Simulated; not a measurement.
Reactions of `[CH3][GaH][S]S`.

Computed with an electronic-structure code on PBE0-D4/def2-TZVP structures; ΔE is electronic, products minus reactants. CCSD(T)/CBS is the MP2 limit (def2-TZVPP, def2-QZVPP) plus CCSD(T) − MP2 in def2-TZVPP, frozen cores. This one scheme is used for every species. DFT in def2-TZVPP. For Ga, Ge outer-core shells are correlated without core-valence functions, which leaves a few kJ/mol of doubt a bond. Scalar relativity is left out up to krypton. Each species was taken in one conformer, which may not be the lowest.

```json
{"reaction": "`[CH3][GaH][S]S` + `C=N` → `C=[N][GaH][CH3]` + `SS`", "CCSD(T)/CBS(def2) (eV)": "?"}
{"reaction": "`[CH3][GaH][S]S` + `C=C([SiH3])OC` → `C[O][GaH][CH3]` + `C=C([SiH3])SS`", "CCSD(T)/CBS(def2) (eV)": "0.06"}
{"reaction": "`[CH3][GaH][S]S` + `N=C(F)[SiH3]` → `[CH3][GaH][C](=N)F` + `[SiH3]SS`", "CCSD(T)/CBS(def2) (eV)": "0.36"}
{"reaction": "`[CH3][GaH][S]S` + `CCNC` → `CC[N](C)[GaH][CH3]` + `SS`", "CCSD(T)/CBS(def2) (eV)": "0.47"}
{"reaction": "`[CH3][GaH][S]S` + `[CH3][GeH2][F]` → `[CH3][GaH][GeH2][F]` + `CSS`", "CCSD(T)/CBS(def2) (eV)": "1.12"}
```

Task: Fill in the missing values. (Estimate.)

Result: the program gave: `[CH3][GaH][S]S` + `C=N` → `C=[N][GaH][CH3]` + `SS`: +0.76 eV.

Largest T1 diagnostic: 0.015, for `C=[N][GaH][CH3]`.

Wall-clock times of runs on species here: PBE0-D4/def2-TZVP vibrational analysis (9 runs), 11 s to 2.4 min each. They ran on 2 to 4 threads of various AMD EPYC and Arm Neoverse processors (where recorded), plus one NVIDIA H100 GPU for one of the runs. Some shared hosts and GPUs; development build.
